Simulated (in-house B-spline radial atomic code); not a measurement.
## One electron outside the [Rn] 5f14 core: the nobelium ion No⁺

Computed with an all-electron radial atomic-structure program (B-spline basis), no-pair Dirac-Coulomb Hamiltonian, finite nucleus. Rungs: frozen-core Dirac-Hartree-Fock (DHF); Brueckner orbitals from the second-order correlation potential; the same with the Coulomb interaction screened by the core and the hole-particle interaction summed; Breit and QED terms from differences of relaxed Dirac-Fock atoms, where computed. Partial waves beyond l = 6 are extrapolated. The tables show a selection of states; those near core-excited levels, with erratic corrections or far from their DHF start are never shown.

The lowest nd levels tend to come out too strongly bound in this method, by some 0.05 to 0.2 eV for each d electron where measurements exist, which shifts their lines and rates.

An outer d¹⁰ or f¹⁴ shell is a soft core near neutrality, so levels are a few per cent off.

Removal energies (cm⁻¹):

```
state    DHF  second order  screened  Breit + QED   final
7s1/2  95279        107269    103161         -276  102885
6d3/2  66120             ?         ?            ?       ?
7p1/2  68128         75601     73248         -136   73112
6d5/2  65090             ?         ?            ?       ?
7p3/2  60654         65191     63852        -54.3   63798
```

What does correlation do to 6d5/2?

It adds 8176 cm⁻¹ to the removal energy in second order and 7542 cm⁻¹ with screening; Breit and QED add 18.5 cm⁻¹, for a final 72651 cm⁻¹.

What does correlation do to 6d3/2?

It adds 11290 cm⁻¹ to the removal energy in second order and 9186 cm⁻¹ with screening; Breit and QED add 9.32 cm⁻¹, for a final 75315 cm⁻¹.

How does the lowest state compare with the NIST ionisation energy?

7s1/2 is bound by 12.756 eV, without recoil; NIST lists 12.93 ± 0.04 eV (tabulated theory), a difference of -0.17 eV.

Electric-dipole lines from 7s1/2 (reduced matrix elements in atomic units, length form, static core polarisation, sign of DHF taken positive):

| upper | DHF | + core polarisation | + Brueckner | λ (nm) | A (s⁻¹) |
| --- | --- | --- | --- | --- | --- |
| 7p1/2 | 3.118 | 2.697 | 2.529 | 335.87 | 1.71e+08 |

Magnetic hyperfine constants per unit nuclear g factor (MHz, nucleus as a uniformly magnetised ball; they apply to isotopes with nuclear spin):

```csv
state,DHF,+ core polarisation,+ Brueckner
7s1/2,36220,40870,46460
7p1/2,6319,7278,9533
7p3/2,297.8,404,511.1
```

What is the static scalar polarisability of 7s1/2?

47.21 bohr³: 8.494 from the core and 38.72 from the valence electron, Pauli blocking included.

Run time: the run behind this took 10 min of wall time on one thread (processor not recorded).
